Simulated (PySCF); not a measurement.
H₂FNSi (SMILES N[Si]F), singlet, at a GFN2-xTB geometry.

Input for PySCF:
```python
from pyscf import gto, scf, dft, solvent

mol = gto.Mole()
mol.atom = '''
    Si   -0.369877    0.140385    0.529829
    F     0.843035    1.019484   -0.157088
    N    -0.275521   -1.144685   -0.585106
    H     0.383385   -1.169506   -1.352283
    H    -0.863775   -1.958449   -0.555794
'''
mol.basis = 'def2-svp'
mol.charge = 0
mol.spin = 0
mol.verbose = 4
mol.build()

mf = dft.RKS(mol)
mf.xc = 'pbe'
mf = mf.PCM()
mf.with_solvent.method = 'IEF-PCM'
mf.with_solvent.eps = 7.4257
mf.with_solvent.r_probe = 0.5
mf.kernel()
```

Q: Estimate the number of basis functions that PBE/def2-SVP, IEF-PCM(tetrahydrofuran) (PySCF) returns for this input.

A: 56

Q: What is the computed HOMO energy (PBE/def2-SVP, IEF-PCM(tetrahydrofuran))?

A: -5.95 eV

Q: Roughly what does it cost on one core?

A: around 12 core-seconds (rough).
